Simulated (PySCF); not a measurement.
Computed spin Hamiltonian

C₅H₉F₂ (doublet state).
Numbering: `[F:1][CH2:2][CH:3][CH2:4][CH2:5][CH2:6][F:7]` (hydrogens: H8, H9 on C2; H10 on C3; H11, H12 on C4; H13, H14 on C5; H15, H16 on C6)

Geometry (GFN2-xTB, Å), atoms numbered from 1 in this order:
```
atom  x, y, z in Å
F1     3.3732   -0.0373    0.5063
C2     2.0686    0.3012    0.8132
C3     1.1522   -0.0464   -0.2857
C4    -0.0361    0.7677   -0.6130
C5    -1.2849   -0.0897   -0.8745
C6    -1.7186   -0.8315    0.3812
F7    -2.1134    0.0608    1.3507
H8     1.8448   -0.2472    1.7468
H9     2.0609    1.3760    1.0337
H10    1.3891   -0.9105   -0.8823
H11   -0.2449    1.4703    0.1967
H12    0.1509    1.3611   -1.5202
H13   -2.1024    0.5518   -1.2074
H14   -1.0792   -0.8246   -1.6534
H15   -0.8910   -1.4091    0.8062
H16   -2.5769   -1.4837    0.1901
```

The hyperfine couplings belong to this conformer and change with its torsions.

Computed with PySCF 2.14.0, UKS B3LYP, pcH-1 on C F H, non-relativistic, mean-field spin-orbit, GIAO. Isolated species at its GFN2-xTB geometry (one conformer only). Couplings are sensitive to structure, and on GFN2-xTB geometries they can be far from those on DFT ones. The SCF solution wasn't tested for stability.

* g1, g2, g3: 2.00206, 2.00266, 2.00279
* g_iso: 2.00250
* Form of g: rhombic: the two nearest values differ by 18 % of g3 − g1
* ⟨S²⟩: 0.7539 (exact 0.7500)
* α and β electrons: 29, 28
* HOMO–LUMO gap, α and β orbitals: 6.84, 7.12 eV
* Total energy: -395.59554 Eh
* Basis functions: 265

Hyperfine couplings atom by atom, in mT; T1 to T3 are the principal values of the dipolar part (MHz turned into mT with g_iso):

| atom | isotope | a_iso | T1 | T2 | T3 | Mulliken spin population |
| --- | --- | --- | --- | --- | --- | --- |
| F1 | 19F | 3.94 | -1.46 | -1.24 | 2.70 | 0.01 |
| C2 | 13C | -1.25 | -0.10 | 0.00 | 0.10 | -0.07 |
| C3 | 13C | 3.12 | -2.88 | -2.85 | 5.74 | 1.01 |
| C4 | 13C | -1.14 | -0.08 | 0.01 | 0.07 | -0.08 |
| C5 | 13C | 1.28 | -0.11 | -0.09 | 0.20 | 0.02 |
| C6 | 13C | 0.07 | -0.06 | 0.00 | 0.06 | 0.01 |
| F7 | 19F | 0.11 | -0.14 | -0.06 | 0.20 | 0.00 |
| H8 | 1H | 4.67 | -0.23 | -0.07 | 0.30 | 0.05 |
| H9 | 1H | 1.83 | -0.20 | -0.14 | 0.34 | 0.02 |
| H10 | 1H | -2.23 | -1.36 | -0.02 | 1.38 | -0.04 |
| H11 | 1H | 0.55 | -0.17 | -0.15 | 0.32 | 0.01 |
| H12 | 1H | 5.08 | -0.20 | -0.11 | 0.32 | 0.06 |
| H13 | 1H | 0.01 | -0.10 | -0.06 | 0.15 | 0.00 |
| H14 | 1H | -0.04 | -0.12 | -0.09 | 0.22 | 0.00 |
| H15 | 1H | 0.01 | -0.20 | -0.12 | 0.32 | 0.00 |
| H16 | 1H | -0.04 | -0.06 | -0.04 | 0.09 | 0.00 |

The Mulliken spin populations are largest on C3 (+1.01), C4 (-0.08) and C2 (-0.07). No atom but C3 exceeds +0.15. The positive populations add up to 1.20 and the negative ones to -0.20, together 2S = 1. The angles at C3 add up to 360.0°, so it is planar; its axial dipolar tensor and the negative coupling of its proton fit spin in a p orbital normal to that plane.

Axes: g3 points within 15° of the C2–C3 bond.

Under fast tumbling the dipolar parts average out, and these isotropic splittings remain: 1 × 19F (F1, I = 1/2, 2 lines) with 3.94 mT, 2 × 1H (H8/H9, I = 1/2, 3 lines) with 3.25 mT, 2 × 1H (H11/H12, I = 1/2, 3 lines) with 2.81 mT, 1 × 1H (H10, I = 1/2, 2 lines) with 2.23 mT and 1 × 19F (F7, I = 1/2, 2 lines) with 0.11 mT.

Nuclei that the bonding pattern makes equivalent are averaged, as if the motion that swaps them (rotation, inversion, ring flip) were fast. The 1H value of +78.9 MHz is a mean of couplings from 15.4 to 142.4 MHz in this one geometry, not an average over conformers. The 1H value of +91.1 MHz is a mean of couplings from 51.2 to 131.0 MHz in this one geometry, not an average over conformers.

The 13C coupling of C3 (87.4 MHz) shows only in satellite lines or after enrichment, since that isotope makes up about 1.07 % of natural carbon.

β density exceeds α density at some nuclei, such as C2 (-0.0311), C4 (-0.0285) and H10 (-0.0140), spin density in bohr⁻³. In a single determinant that takes different orbitals for the two spins, that is spin polarisation.

On one thread, AMD EPYC (x86_64), shared host with 64 logical CPUs at a one-minute load of 60, this took 80 s wall (grids of density and orbitals included) and 0.97 GiB of memory at its peak.
